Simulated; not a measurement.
The polonium ion Po10+, configuration [Xe] 4f14 5d6. Method: Dirac Kohn-Sham, relativistic LDA (MacDonald-Vosko exchange, VWN5 correlation), spin-unpolarised, spherical densities, finite nucleus; open shells fill j = l - 1/2 first; Fermi nuclear charge, rms radius 5.5628 fm; computed with a radial shooting solver on a logarithmic mesh with Libxc functionals.

Normalised radial functions P(r) = r R(r) (large component), r in bohr:

r,4f5/2,5p1/2
0.002183,0.0000,0.0322
0.003362,0.0000,0.0519
0.005179,0.0000,0.0850
0.007978,0.0001,0.1389
0.01229,0.0005,0.2188
0.01893,0.0023,0.3134
0.02916,0.0097,0.3647
0.04491,0.0388,0.2474
0.06917,0.1361,-0.1303
0.1066,0.3973,-0.4997
0.1641,0.8992,-0.1862
0.2528,1.4526,0.6417
0.3894,1.5378,0.3545
0.5998,0.9921,-0.9807
0.9239,0.3470,-1.1885
1.423,0.0523,-0.4042
2.192,0.0022,-0.0351
3.377,0.0000,-0.0004
5.201,0.0000,0.0000

4f5/2: eigenvalue -336.81 eV, 0 radial nodes, <r> = 0.424 bohr, 90 % of the charge inside 0.667 bohr. 5p1/2: eigenvalue -279.58 eV, 3 radial nodes at r = 0.0611, 0.181, 0.439 bohr, <r> = 0.837 bohr, 90 % of the charge inside 1.19 bohr.

Time and hardware: the run behind this took 0.18 s (wall time) on one thread (processor not recorded).
